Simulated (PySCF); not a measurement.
Work out the structure from these simulated measurements.

Elements present: C, Cl, F, H and Si. Monoisotopic mass: 174.0068 u.

| Quantity | Value |
| --- | --- |
| 1H NMR | chemical shifts (computed TMS as zero) by class: 6.29 (1 H), 5.26 (1 H), 4.84 (1 H), 2.11 (3 H), 1.97 (1 H), 1.75 (1 H) ppm [GIAO PBE0/pcSseg-1] |
| Dipole | 4.40 D [PBE0/pcSseg-1] |
| Rotational structure | rotational constants A, B, C: 1.622, 0.466, 0.462 GHz [GFN2-xTB] |
| 13C NMR | chemical shifts (computed TMS as zero) by class: 148.8 (1 C), 142.7 (1 C), 117.3 (1 C), 97.0 (1 C), 81.6 (1 C), 19.6 (1 C), 5.9 (1 C) ppm [GIAO PBE0/pcSseg-1] |
| NMR, other nuclei | isotropic shieldings of nuclei other than C and H, by class: 403 (1 F), 384 (1 Si), 732 (1 Cl) ppm [GIAO PBE0/pcSseg-1] |

Electronic properties: PySCF, gas phase, density fitting. Levels stand in brackets. Geometry: GFN2-xTB; no solvent, vibrations or thermal averaging. GFN2-xTB frequencies show an imaginary mode (30i cm⁻¹), so this geometry is no minimum at that level. NMR classes are plain means over equivalent atoms (diastereotopic ones count apart unless rotation or inversion swaps them), as if these changed places fast.

Q: Which formula fits the mass and the elements?

A: C7H8ClFSi (calculated 174.0068). No other formula that holds each of these elements comes within 0.0003 u with a fitting electron parity and a possible valence count.

Q: What is the compound? Reason from the data.

A: Numbering: `[CH3:1][C:2]#[C:3][Si@@H:4]1[CH2:5][CH:6]=[C:7]([Cl:8])[C@H:9]1[F:10]`. Its formula, C7H8ClFSi, gives 4 degrees of unsaturation: 1 ring and 3 π bonds in the structure found. 7 carbons fall into 7 classes; from least to most shielded: vinylic C–Cl carbon [C7] (148.8 ppm), alkene CH carbon [C6] (142.7 ppm), alkyne carbon [C2] (117.3 ppm), sp3 C–F carbon [C9] (97.0 ppm), alkyne carbon [C3] (81.6 ppm), ring sp3 carbon bound to silicon [C5] (19.6 ppm), propargylic carbon [C1] (5.9 ppm). Hydrogen classes from least to most shielded: 1 H on an alkene CH carbon, C6 (6.29 ppm), 1 H on an sp3 C–F carbon, C9 (5.26 ppm), 1 H on an SiH silicon, Si4 (4.84 ppm), 3 H on a propargylic carbon, C1 (2.11 ppm), 1 H on an sp3 carbon bound to silicon, C5 (1.97 ppm), 1 H on an sp3 carbon bound to silicon, C5 (1.75 ppm). The other shieldings belong to: 403 ppm, alkyl fluorine [F10]; 384 ppm, SiH silicon [Si4]; 732 ppm, vinyl chlorine [Cl8]. The optimised geometry has point group C1 and is an asymmetric top. Structure: `CC#C[Si@@H]1CC=C(Cl)[C@H]1F`. The assignments are read from this structure; whether some other isomer fits the data as well wasn't checked. The mirror image fits equally.

The PBE0/pcSseg-1 NMR shielding run behind this (18 atoms in its input) took 1.7 min of wall time on one thread of AMD EPYC, with a peak memory of 1 GiB. The host was shared with other jobs, which can slow a run.
